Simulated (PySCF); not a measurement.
C2H5, charge -1, singlet, geometry from GFN2-xTB (in this run its highest filled SCF level lies above zero, so its values depend strongly on the basis, on diffuse functions most of all); M062X/6-31G, TDA in PySCF.

Starting point, a job that works:

Input for PySCF:
```python
from pyscf import gto, scf, dft, tdscf

mol = gto.Mole()
mol.atom = '''
    C    -0.010306    0.120392    0.842392
    C     0.007773    0.030426   -0.681039
    H    -0.900603   -0.502183    1.184667
    H     0.877217   -0.494407    1.205306
    H     0.017890   -0.994146   -1.166430
    H    -0.873090    0.539050   -1.106087
    H     0.893784    0.546778   -1.085575
'''
mol.basis = '6-31g'
mol.charge = -1
mol.spin = 0
mol.verbose = 4
mol.build()

mf = dft.RKS(mol)
mf.xc = 'm062x'
mf.kernel()
td = mf.TDA()
td.nstates = 5
td.kernel()
td.analyze()
```

It converges to -79.03081 Eh.

Edit:
```diff
 td = mf.TDA()
-td.nstates = 5
+td.nstate = 5
 td.kernel()
```

Task: What happens when this is run?

Result: td.nstate is no attribute, so the default of three states ran. The run ends without an error and gives excitation energies of 4.38, 5.69, 5.86 eV, where the correct input gives 4.38, 5.69, 5.86, 6.62, 7.07 eV.

Edit:
```diff
 td.nstates = 5
+td.max_cycle = 1
 td.kernel()
```

Task: What does the program do after this edit?

Result: td.max_cycle is too small. The run doesn't converge: `TD-SCF states [0, 1, 2, 3, 4] not converged.`.

Edit:
```diff
 mf.kernel()
-td = mf.TDA()
+td = mf.TDDFT_TDA()
 td.nstates = 5
```

Task: What happens when this is run?

Result: The class name is misspelt. The run stops with an error: `AttributeError: 'RKS' object has no attribute 'TDDFT_TDA'`.
